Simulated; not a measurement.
`[NH2][AlH][C](=O)O[SiH3]` + `C=N` → `C=[N][AlH][NH2]` + `O=CO[SiH3]`  (ligand exchange at the Al–C bond)

Isolated molecules relaxed with PBE0-D4/def2-TZVP; ΔE leaves out vibrations. CCSD(T)/CBS adds triple-zeta CCSD(T) − MP2 to the extrapolated MP2 energy (def2 sets, frozen cores). This one scheme is used for every species. Functionals use def2-TZVPP. Each species was taken in one conformer, which may not be the lowest.

`[NH2][AlH][C](=O)O[SiH3]`:

Z-matrix (Å, degrees):
```
Si
O 1 1.698
H 1 1.480 2 111.1
H 1 1.482 2 102.6 3 -117.6
H 1 1.480 2 111.1 3 124.7
C 2 1.354 1 116.6 3 -62.5
Al 6 2.011 2 115.0 1 -179.7
O 6 1.209 2 120.0 1 0.2
N 7 1.758 6 115.3 2 0.0
H 7 1.575 6 122.0 2 -180.0
H 9 1.008 7 123.3 6 -0.1
H 9 1.007 7 126.1 6 179.9
```

`C=N`:

Z-matrix (Å, degrees):
```
C
N 1 1.261
H 1 1.096 2 124.9
H 1 1.092 2 118.8 3 -180.0
H 2 1.021 1 111.0 3 -0.0
```

`C=[N][AlH][NH2]`:

```xyz
9

C    -0.215   -2.152    0.043
N    -0.127   -0.944   -0.229
Al   -0.017    0.752   -0.655
N     0.288    1.943    0.613
H    -1.170   -2.636    0.306
H     0.657   -2.828    0.043
H    -0.189    1.190   -2.158
H     0.409    1.743    1.592
H     0.365    2.932    0.444
```

`O=CO[SiH3]`:

Cartesian coordinates in Å:
```
O 1.116 -1.481 0.151
C -0.030 -1.396 0.491
O -0.773 -0.302 0.353
Si -0.044 1.061 -0.352
H -0.601 -2.212 0.957
H -1.137 2.057 -0.343
H 1.092 1.518 0.477
H 0.378 0.755 -1.736
```

CCSD(T)/CBS gives -64.0 kJ/mol.

Problem. Another level gave -63.1 kJ/mol. Which?
A. CCSD(T)/def2-TZVPP
B. MP2/def2-TZVPP
C. HF/def2-TZVPP
D. PBE-D4/def2-TZVPP

Solution. A. CCSD(T)/def2-TZVPP -63.1, MP2/def2-TZVPP -69.9, PBE-D4 -59.1, HF/def2-TZVPP -84.7 kJ/mol.

Largest T1 diagnostic among the species: 0.016.

From PBE to PBE0 (25 % exact exchange), in def2-TZVPP and without D4, ΔE moves by −6.4 kJ/mol. The D4 term adds +3.1 kJ/mol with B3LYP and +1.9 kJ/mol with PBE0; it sums over pairs of atoms, weighted by their polarisabilities, and B3LYP, whose exchange is more repulsive, gets the larger term.

B3LYP here is the variant with VWN-RPA as its local correlation; programs differ in this.

CCSD(T)/CBS has its own doubt, a few kJ/mol and more with outer-core shells, so smaller differences from it don't rank the levels.

Wall-clock times of runs on species here (5 to 12 atoms): PBE-D4/def2-TZVPP single point (4 runs), 1.2 to 3.5 s each on 2 to 4 threads; PBE0-D4/def2-TZVPP single point (4 runs), 0.8 to 4.6 s each on 2 to 4 threads; PBE0-D4/def2-TZVP relaxation (4 runs), 8.5 to 39 s each on 2 to 4 threads; CCSD(T)/def2-TZVPP single point (4 runs), 2.5 s to 6.2 min each on 2 to 4 threads; PBE0-D4/def2-TZVP vibrational analysis (3 runs), 11 s to 2 min each on 2 threads. They ran on Arm Neoverse V1 or Arm Neoverse V2 (where recorded). Some hosts were shared with other jobs. The program was a development build.
